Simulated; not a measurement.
Total energies of AlMe2(OtBu) (C₆H₁₅AlO) from the program at PBE0-D4/def2-SVP, gas phase (1 Eh = 27.2114 eV = 2625.5 kJ/mol). The reference geometry is relaxed at r2SCAN-D4/def2-SVP.

```xyz
23

Al    0.431    1.484   -0.829
C     2.146    1.553   -1.764
H     2.406    2.562   -2.124
H     2.139    0.886   -2.645
H     2.972    1.199   -1.124
C    -0.850    2.959   -0.784
H    -1.131    3.216    0.253
H    -1.791    2.682   -1.292
H    -0.476    3.878   -1.265
O     0.024    0.056   -0.026
C    -0.322   -1.128    0.639
C     0.303   -2.310   -0.110
C     0.224   -1.054    2.069
C    -1.849   -1.252    0.657
H     0.059   -3.269    0.375
H    -0.069   -2.339   -1.146
H     1.399   -2.202   -0.141
H     1.319   -0.938    2.051
H    -0.021   -1.965    2.639
H    -0.208   -0.188    2.594
H    -2.238   -1.274   -0.374
H    -2.293   -0.386    1.174
H    -2.174   -2.171    1.171
```

| state | geometry | energy (Eh) |
| --- | --- | --- |
| charge 0 singlet | reference | -554.61608 |
| charge -1 doublet | reference | -554.55659 |
| free Al atom (doublet) | – | -242.16443 |
| free C atom (triplet) | – | -37.76066 |
| free H atom (doublet) | – | -0.50029 |
| free O atom (triplet) | – | -74.92490 |

Work out the vertical electron affinity, to the doublet.

E(charge 0 singlet) − E(charge -1 doublet) = -554.61608 − (-554.55659) = -0.05949 Eh = -1.62 eV; negative, so the extra electron isn't bound. The basis lacks diffuse functions, which makes affinities too small.

What is the binding energy per atom against free atoms?

Atoms: 1 × (-242.16443) + 6 × (-37.76066) + 15 × (-0.50029) + 1 × (-74.92490) = -551.15764 Eh. Binding: -551.15764 − (-554.61608) = 3.45844 Eh = 94.11 eV, or 4.09 eV for each of 23 atoms (no zero-point energy, no counterpoise term).

At PBE0-D4/def2-SVP the highest occupied level of the charge -1 doublet lies above zero (up to 3.27 eV). By energy differences it is unbound by 1.62 eV (vertical, against the charge 0 singlet, at PBE0-D4/def2-SVP) and held by the finite basis.

Cost: of two timed runs behind this (PBE0-D4/def2-SVP single point; inputs of 23 atoms), the shorter took 2.5 s of wall time and the longer 11 s, on 4 threads of Intel Xeon Platinum 8488C. Launch command: `dft run in.yaml --threads 4 --pin off --events-out ev --progress --plain --max-ram 4787MiB`. The hosts were shared, and the program was a development build.
